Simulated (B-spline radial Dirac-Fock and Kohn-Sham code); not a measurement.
## The Fr atom: differential elastic cross section for electrons at 914 eV

The computed values come from a B-spline atomic structure program: relativistic (Dirac) partial waves in the static field of the Dirac-Fock atom with Furness-McCarthy exchange, without polarisation or absorption potentials.

```
θ (°)  dσ/dΩ (a₀²/sr)  Sherman function
    0             434             0.000
   10            25.0            -0.002
   20            3.24            -0.009
   30            1.06             0.024
   40           0.628             0.055
   50           0.308             0.006
   60          0.0989            -0.224
   70           0.149            -0.057
   80           0.259             0.089
   90           0.177             0.195
  100          0.0190             0.629
  110          0.0660            -0.349
  120           0.292            -0.139
  130           0.367            -0.089
  140           0.166            -0.092
  150          0.0209            -0.291
  160           0.301            -0.021
  170           0.866            -0.007
  180            1.16             0.000
```

The total elastic cross section is 14.9 a₀², the first transport cross section 2.85 a₀² and the second, weighted with (3/2) sin²θ, 2.97 a₀². The mean deflection is ⟨1 − cos θ⟩ = 0.190, and 7.9 % of the collisions scatter beyond 90°.

On this grid of angles the cross section has minima near 60°, 100°, 150°, from interference among the few low partial waves with large phase shifts.
